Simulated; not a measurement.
Gas-phase reaction R1 + R2 → P1, each structure at its B3LYP-D3(BJ)/def2-TZVP stationary point, reached from a drawn start (curvature not checked).
P1, H6O4Si (SMILES O.O[SiH](O)O) (charge 0, multiplicity 1):
```xyz
11

O      0.715    -0.617    -0.739
Si     0.036    -0.848     0.768
O     -0.565     0.596     1.196
O     -1.103    -2.026     0.731
H      0.965    -1.401    -1.234
H      1.050    -1.344     1.706
H     -0.458     1.327     0.558
H     -1.983    -1.792     0.424
O      0.078     2.109    -1.053
H      0.465     1.253    -1.303
H      0.801     2.744    -1.053
```
R1: H4O3Si (SMILES O[SiH](O)O), charge 0, multiplicity 1.
R2, H2O (SMILES O) (charge 0, multiplicity 1):
```xyz
3

O      0.000     0.000     0.390
H      0.000     0.765    -0.195
H      0.000    -0.765    -0.195
```

P less R. No zero-point or thermal terms. One arrangement of each flexible species, with no search for the lowest. No counterpoise correction.

Cores are frozen in the correlated methods.

Run with an electronic-structure code. Each number belongs to the level named beside it.

**Question.** Give the reaction energy at the level MP2/aug-cc-pV(Q+d)Z.

**Answer.** -10.2 kcal/mol

**Question.** Give the reaction energy at the level MP2/aug-cc-pV(T+d)Z.

**Answer.** -10.5 kcal/mol

**Question.** Predict the reaction energy from CAM-B3LYP/def2-TZVPPD.

**Answer.** -9.9 kcal/mol
